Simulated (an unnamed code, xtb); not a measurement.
Species: sum formula NaOH, net charge 0, singlet state. SMILES: [OH][Na]

Atoms: Na1, O2, H3. Bonds: Na1-O2, O2-H3.

Optimised bond lengths (Å) and angles (degrees) at several levels: GFN-FF with xtb; GFN1-xTB with xtb; GFN2-xTB with xtb; SVWN5/def2-TZVP with the unnamed code; PBE/def2-TZVP with the unnamed code; B3LYP-D3(BJ)/def2-TZVP with the unnamed code; PBE0/def2-TZVP with the unnamed code. The GFN2-xTB and B3LYP-D3(BJ) optimisations started from bent geometries. The other five started from the linear B3LYP-D3(BJ) geometry and were held linear by symmetry, so their 180.0° does not by itself show that the minimum is linear at those levels.

```tsv
coordinate	GFN-FF	GFN1-xTB	GFN2-xTB	SVWN5/def2-TZVP	PBE/def2-TZVP	B3LYP-D3(BJ)/def2-TZVP	PBE0/def2-TZVP
Na1-O2	2.093	1.846	1.811	1.907	1.941	1.932	1.929
O2-H3	0.982	0.959	0.954	0.963	0.962	0.954	0.951
Na1-O2-H3	180.0	180.0	155.2	180.0	180.0	180.0	180.0
```
